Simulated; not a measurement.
The numbers below are computed, except where a source is named.
Valence configurations of U+ (all share [Rn]). Code: a radial shooting solver on a logarithmic mesh with Libxc functionals. Model: Dirac Kohn-Sham, PBE, spin-unpolarised, spherical densities, finite nucleus; open shells fill j = l - 1/2 first; Fermi nuclear charge, rms radius 5.8571 fm. Energies are relative to 5f3 7s2; eigenvalues in eV.

| valence | E (eV) | e(5f5/2) | e(6d3/2) | e(7p1/2) | e(7s1/2) |
|---|---|---|---|---|---|
| 5f3 7s2 | 0.000 | -10.836 | - | - | -9.883 |
| 5f3 6d0.5 7s1.5 | 0.451 | -10.111 | -8.572 | - | -9.540 |
| 5f4 7s1 | 0.582 | -6.686 | - | - | -8.660 |
| 5f3 6d1 7s1 | 0.967 | -9.412 | -8.109 | - | -9.204 |
| 5f3 6d2 | 2.184 | -8.105 | -7.235 | - | - |
| 5f3 7s1 7p1 | 3.400 | -11.758 | - | -6.989 | -10.414 |
| 5f3 6d1 7p1 | 4.202 | -10.336 | -8.824 | -6.497 | - |
| 5f2 6d1 7s1 7p1 | 6.474 | -15.005 | -10.826 | -7.289 | -10.935 |
| 5f3 7p2 | 6.847 | -12.648 | - | -7.434 | - |
| 5f2 7s1 7p2 | 10.383 | -17.508 | - | -8.207 | -12.085 |

NIST lists [Rn] 5f3 7s2 as the ground configuration; this level of theory agrees among the configurations tried. The energies are those of spherical spin-averaged densities, not of single terms.

Timing: 10 timed runs behind this needed 0.2 to 0.24 s of wall time each (median 0.21 s), on one thread (processor not recorded).
